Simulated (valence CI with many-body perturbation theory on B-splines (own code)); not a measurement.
## E1 line list for Ac⁸²⁺

Computed by configuration interaction combined with many-body perturbation theory (CI+MBPT): five valence electrons over a frozen Dirac-Fock core [He], a basis of 11 s, 11 p, 10 d, 8 f, 5 g, 2 h functions for each j, with the one-electron correlation potential Σ1, the two-electron term Σ2, the three-electron term Σ3, Breit, model QED; selected CI, second order for the rest, scaled by the run's own slope (own B-spline code, finite nucleus).

The last digits are not significant, and no measured levels were compared; by estimate large intervals hold to a few tenths of a per cent, small ones and those within an open d or f shell to about a per cent. Among the levels kept, up to 8600 cm⁻¹ of a level comes from second order outside the variational space, and about a tenth of that is noise between levels of different J, which matters for small intervals.

Lines 1 to 50 of 600 in falling wavelength, among levels below 21617 eV, chosen from the strongest by gf and those to the six lowest levels. Wavelengths and rates use the calculated energies. Electric multipoles are in the length gauge, E1 and E2 with the static RPA response of the core. Weak lines are less certain than strong ones. Lines between different terms over intervals too small for the method are left out, as are lines whose strength nearly cancels. The highest levels of a list are the least certain.

Levels are named by their leading jj configuration (3d3/2^4 stands for four electrons in 3d with j = 3/2), which in mixed levels can hold well under half, so a name can repeat and another be missing. Letters in brackets count levels of one name in rising energy.

```
λ vac (Å)                               Upper                               Lower   A (s⁻¹)  S (a.u.) with core polarisation  S without
    808.5          (2s^2 2p1/2^2 5g9/2) J=9/2          (2s^2 2p1/2^2 5f7/2) J=7/2  1.24e+08                         3.23e-01   3.23e-01
    487.9          (2s^2 2p1/2^2 5g7/2) J=7/2          (2s^2 2p1/2^2 5f5/2) J=5/2  5.43e+08                         2.49e-01   2.49e-01
    355.9          (2s^2 2p1/2^2 5f7/2) J=7/2          (2s^2 2p1/2^2 5d5/2) J=5/2  2.48e+09                         4.42e-01   4.42e-01
    188.0          (2s^2 2p1/2^2 5f5/2) J=5/2          (2s^2 2p1/2^2 5d3/2) J=3/2  1.56e+10                         3.08e-01   3.08e-01
    182.1          (2s^2 2p1/2^2 4f7/2) J=7/2          (2s^2 2p1/2^2 4d5/2) J=5/2  5.18e+09                         1.24e-01   1.24e-01
    163.4          (2s^2 2p1/2^2 5d5/2) J=5/2          (2s^2 2p1/2^2 5p3/2) J=3/2  3.07e+10                         3.96e-01   3.96e-01
    97.26          (2s^2 2p1/2^2 4f5/2) J=5/2          (2s^2 2p1/2^2 4d3/2) J=3/2  3.16e+10                         8.61e-02   8.61e-02
    82.79          (2s^2 2p1/2^2 4d5/2) J=5/2          (2s^2 2p1/2^2 4p3/2) J=3/2  8.57e+10                         1.44e-01   1.44e-01
    60.74  (2s 2p1/2 2p3/2^2 3p1/2) J=5/2 [b]         (2s 2p1/2 2p3/2^2 3s) J=7/2  3.45e+10                         2.29e-02   2.29e-02
    54.01          (2s^2 2p1/2^2 5d3/2) J=3/2          (2s^2 2p1/2^2 5p1/2) J=1/2  6.78e+11                         2.11e-01   2.11e-01
    52.11          (2s^2 2p1/2^2 5p3/2) J=3/2             (2s^2 2p1/2^2 5s) J=1/2  8.11e+11                         2.27e-01   2.27e-01
    35.81      (2s^2 2p3/2^2 3d5/2) J=5/2 [a]      (2s^2 2p3/2^2 3p3/2) J=3/2 [a]  1.15e+11                         1.56e-02   1.56e-02
    35.78  (2s 2p1/2 2p3/2^2 3d5/2) J=5/2 [f]  (2s 2p1/2 2p3/2^2 3p3/2) J=3/2 [f]  1.61e+11                         2.19e-02   2.19e-02
    35.71  (2s 2p1/2 2p3/2^2 3d5/2) J=7/2 [b]  (2s 2p1/2 2p3/2^2 3p3/2) J=5/2 [b]  1.34e+11                         2.41e-02   2.41e-02
    35.38      (2s 2p1/2^2 2p3/2 3d5/2) J=9/2      (2s 2p1/2^2 2p3/2 3p3/2) J=7/2  2.54e+11                         5.56e-02   5.56e-02
    35.37     (2s 2p1/2 2p3/2^2 3d5/2) J=11/2      (2s 2p1/2 2p3/2^2 3p3/2) J=9/2  2.47e+11                         6.49e-02   6.49e-02
    35.15  (2s 2p1/2^2 2p3/2 3d5/2) J=7/2 [a]  (2s 2p1/2^2 2p3/2 3p3/2) J=5/2 [a]  2.19e+11                         3.75e-02   3.76e-02
    35.12  (2s 2p1/2 2p3/2^2 3d5/2) J=7/2 [e]  (2s 2p1/2 2p3/2^2 3p3/2) J=5/2 [e]  2.25e+11                         3.85e-02   3.85e-02
    35.07  (2s 2p1/2^2 2p3/2 3d5/2) J=3/2 [b]  (2s 2p1/2^2 2p3/2 3p3/2) J=1/2 [b]  1.90e+11                         1.62e-02   1.62e-02
    34.84  (2s 2p1/2 2p3/2^2 3d5/2) J=9/2 [b]  (2s 2p1/2 2p3/2^2 3p3/2) J=7/2 [b]  2.12e+11                         4.43e-02   4.43e-02
    34.83  (2s 2p1/2^2 2p3/2 3d5/2) J=5/2 [b]  (2s 2p1/2^2 2p3/2 3p3/2) J=3/2 [b]  2.28e+11                         2.86e-02   2.86e-02
    34.81  (2s^2 2p1/2 2p3/2 3d5/2) J=7/2 [b]  (2s^2 2p1/2 2p3/2 3p3/2) J=5/2 [b]  1.87e+11                         3.11e-02   3.11e-02
    34.80  (2s^2 2p1/2 2p3/2 3d5/2) J=5/2 [b]  (2s^2 2p1/2 2p3/2 3p3/2) J=3/2 [b]  1.33e+11                         1.66e-02   1.66e-02
    34.78          (2s^2 2p3/2^2 3d5/2) J=9/2          (2s^2 2p3/2^2 3p3/2) J=7/2  1.21e+11                         2.52e-02   2.52e-02
    34.65  (2s 2p1/2 2p3/2^2 3d5/2) J=9/2 [a]  (2s 2p1/2 2p3/2^2 3p3/2) J=7/2 [a]  2.59e+11                         5.32e-02   5.32e-02
    34.64  (2s^2 2p1/2 2p3/2 3d5/2) J=7/2 [a]  (2s^2 2p1/2 2p3/2 3p3/2) J=5/2 [a]  2.17e+11                         3.55e-02   3.55e-02
    34.62  (2s 2p1/2 2p3/2^2 3d5/2) J=5/2 [d]  (2s 2p1/2 2p3/2^2 3p3/2) J=3/2 [d]  1.77e+11                         2.17e-02   2.17e-02
    34.49  (2s 2p1/2 2p3/2^2 3d5/2) J=7/2 [a]  (2s 2p1/2 2p3/2^2 3p3/2) J=5/2 [a]  2.08e+11                         3.38e-02   3.38e-02
    34.44  (2s 2p1/2^2 2p3/2 3d5/2) J=7/2 [b]  (2s 2p1/2^2 2p3/2 3p3/2) J=5/2 [b]  2.79e+11                         4.49e-02   4.49e-02
    34.41  (2s 2p1/2 2p3/2^2 3d5/2) J=7/2 [c]  (2s 2p1/2 2p3/2^2 3p3/2) J=5/2 [c]  2.38e+11                         3.83e-02   3.83e-02
    34.38          (2s^2 2p3/2^2 3d5/2) J=7/2          (2s^2 2p3/2^2 3p3/2) J=5/2  1.32e+11                         2.12e-02   2.12e-02
    34.34  (2s 2p1/2 2p3/2^2 3d5/2) J=7/2 [d]  (2s 2p1/2 2p3/2^2 3p3/2) J=5/2 [d]  2.15e+11                         3.44e-02   3.44e-02
    34.31      (2s^2 2p3/2^2 3d5/2) J=5/2 [b]      (2s^2 2p3/2^2 3p3/2) J=3/2 [b]  2.14e+11                         2.55e-02   2.55e-02
    34.28          (2s^2 2p1/2^2 3d5/2) J=5/2          (2s^2 2p1/2^2 3p3/2) J=3/2  2.78e+11                         3.32e-02   3.32e-02
    34.19  (2s 2p1/2 2p3/2^2 3d5/2) J=5/2 [b]  (2s 2p1/2 2p3/2^2 3p3/2) J=5/2 [b]  1.34e+11                         1.58e-02   1.58e-02
    34.08  (2s 2p1/2 2p3/2^2 3d5/2) J=5/2 [c]  (2s 2p1/2 2p3/2^2 3p3/2) J=3/2 [c]  2.72e+11                         3.18e-02   3.19e-02
    34.08      (2s^2 2p1/2 2p3/2 3d5/2) J=9/2      (2s^2 2p1/2 2p3/2 3p3/2) J=7/2  2.80e+11                         5.47e-02   5.48e-02
    33.97  (2s 2p1/2 2p3/2^2 3d5/2) J=9/2 [c]  (2s 2p1/2 2p3/2^2 3p3/2) J=7/2 [c]  2.88e+11                         5.57e-02   5.57e-02
    33.74  (2s 2p1/2 2p3/2^2 3d5/2) J=3/2 [d]  (2s 2p1/2 2p3/2^2 3p3/2) J=1/2 [c]  1.96e+11                         1.48e-02   1.48e-02
    33.73  (2s 2p1/2 2p3/2^2 3d5/2) J=5/2 [e]  (2s 2p1/2 2p3/2^2 3p3/2) J=3/2 [e]  2.07e+11                         2.35e-02   2.35e-02
    33.56  (2s 2p1/2^2 2p3/2 3d5/2) J=5/2 [a]  (2s 2p1/2^2 2p3/2 3p3/2) J=3/2 [a]  1.72e+11                         1.93e-02   1.93e-02
    33.12  (2s^2 2p1/2 2p3/2 3d5/2) J=5/2 [a]  (2s^2 2p1/2 2p3/2 3p3/2) J=3/2 [a]  1.98e+11                         2.13e-02   2.13e-02
    32.35  (2s 2p1/2 2p3/2^2 3p3/2) J=7/2 [b]          (2s^2 2p3/2^2 3p3/2) J=5/2  1.17e+11                         1.56e-02   1.56e-02
    32.29      (2s 2p1/2 2p3/2^2 3p3/2) J=9/2          (2s^2 2p3/2^2 3p3/2) J=7/2  2.10e+11                         3.48e-02   3.48e-02
    31.34  (2s 2p1/2 2p3/2^2 3d5/2) J=7/2 [b]  (2s 2p1/2 2p3/2^2 3p3/2) J=7/2 [b]  1.06e+11                         1.29e-02   1.29e-02
    30.50  (2s 2p1/2 2p3/2^2 3d5/2) J=5/2 [a]  (2s 2p1/2 2p3/2^2 3p3/2) J=5/2 [a]  1.46e+11                         1.23e-02   1.23e-02
    30.05      (2s^2 2p3/2^2 3d5/2) J=5/2 [a]          (2s^2 2p3/2^2 3p3/2) J=5/2  1.60e+11                         1.28e-02   1.28e-02
    27.56          (2s 2p1/2^2 2p3/2^2) J=5/2          (2s^2 2p1/2 2p3/2^2) J=5/2  3.38e+10                         2.10e-03   2.10e-03
    27.03          (2s^2 2p1/2^2 4d3/2) J=3/2          (2s^2 2p1/2^2 4p1/2) J=1/2  1.96e+12                         7.64e-02   7.64e-02
    26.30          (2s 2p1/2^2 2p3/2^2) J=5/2          (2s^2 2p1/2 2p3/2^2) J=3/2  4.71e+10                         2.54e-03   2.54e-03
```

Cost: the calculation behind this needed 2.4 min on one thread of Arm Neoverse V1. The host was shared with other jobs.
